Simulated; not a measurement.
A set of 12 reactions (isomerisation), with CCSD(T)/CBS values in kJ/mol:

```
                                             reaction      ΔE
                        `N/C=C\OC=O` → `C/N=C(/O)C=O`    25.5
`BN([SiH2][SiH3])C(C)(C)C` → `BN([SiH2]C)[Si](C)(C)C`  -251.2
                 `N[SiH2][SiH2]S` → `N[SiH]([SiH3])S`   -12.1
      `FC1(F)C=CC1(F)F` → `FC1=C(F)[C@@H](F)[C@@H]1F`    64.4
               `C[C@@H](F)[C@H](F)Cl` → `CC(F)(F)CCl`   -40.4
                    `C/C=N/C[SiH3]` → `CCC(=N)[SiH3]`    -8.0
                    `C#CC(C)[SiH3]` → `[SiH3]C1=CCC1`   -22.1
                        `CCCC(=O)OCC` → `CCCCOC(C)=O`     1.5
`BN([SiH2][SiH3])C(C)(C)C` → `BN([SiH](C)C)[SiH](C)C`  -248.7
                       `CCCC(=O)OCC` → `CC(C)OCC1CO1`   201.1
                      `C#CC(C)[SiH3]` → `C#C[SiH2]CC`   -58.3
                      `NC1CO[SiH2]1` → `C[Si]1(N)CO1`  -118.3
```

Gas-phase electronic energies from the program, PBE0-D4/def2-TZVP geometries. CBS: MP2 limit from def2 TZ/QZ plus the TZ coupled-cluster correction, frozen cores. Double bonds are as drawn, so ΔE can hold a change between cis and trans. DFT in def2-TZVPP. B3LYP here is the variant with VWN-RPA as its local correlation; programs differ in this. One conformer a species, not always the lowest.

Question: Give the mean, mean absolute and largest difference (level minus CCSD(T)/CBS, kJ/mol) for: r2SCAN-D4, B3LYP-D4, ωB97X-V, PBE, PBE0, B3LYP, HF/def2-TZVPP, MP2/def2-TZVPP, CCSD/def2-TZVPP, CCSD(T)/def2-TZVPP, HF/def2-QZVPP, SCS-MP2/def2-QZVPP, MP2/CBS(def2), CCSD/CBS(def2). (Estimate.)

Answer: Computed: 
| level | mean | mean absolute | largest |
| --- | --- | --- | --- |
| r2SCAN-D4 | -1.2 | 5.1 | -8.7 |
| B3LYP-D4 | 1.3 | 3.9 | -11.0 |
| ωB97X-V | 0.9 | 4.1 | -13.8 |
| PBE | 1.6 | 8.2 | -19.7 |
| PBE0 | 0.3 | 6.5 | -21.7 |
| B3LYP | 0.8 | 5.3 | -12.4 |
| HF/def2-TZVPP | 2.3 | 8.5 | 22.7 |
| MP2/def2-TZVPP | -0.9 | 2.8 | -5.9 |
| CCSD/def2-TZVPP | 0.9 | 1.7 | 5.5 |
| CCSD(T)/def2-TZVPP | 1.4 | 2.5 | 7.3 |
| HF/def2-QZVPP | 1.9 | 8.8 | 22.2 |
| SCS-MP2/def2-QZVPP | -0.5 | 2.2 | 6.0 |
| MP2/CBS(def2) | -2.2 | 3.7 | -13.0 |
| CCSD/CBS(def2) | -0.5 | 1.3 | -4.2 |

The largest T1 diagnostic in the set is 0.015, for `N/C=C\OC=O` (customary mark 0.02).

CCSD(T)/CBS is a level of theory with its own doubt, and the functionals carry their triple-zeta basis error, so these figures describe this set and don't rank the functionals.

Wall times of runs on species here (10 to 24 atoms): PBE0-D4/def2-TZVPP single point (21 runs), 1.6 to 9 s each on 2 to 5 threads, plus one NVIDIA H100 GPU for 6 of the runs; B3LYP-D4/def2-TZVPP single point (21 runs), 2.7 to 11 s each on 2 to 5 threads, plus one NVIDIA H100 GPU for 6 of the runs; PBE0-D4/def2-TZVP relaxation (21 runs), 13 to 94 s each on 2 to 5 threads, plus one NVIDIA H100 GPU for 6 of the runs; PBE0-D4/def2-TZVP vibrational analysis (12 runs), 91 s to 4.3 min each on 4 threads. They ran on various AMD EPYC, Arm Neoverse and Intel Xeon processors. The hosts and some GPUs were shared, and the program was a development build.
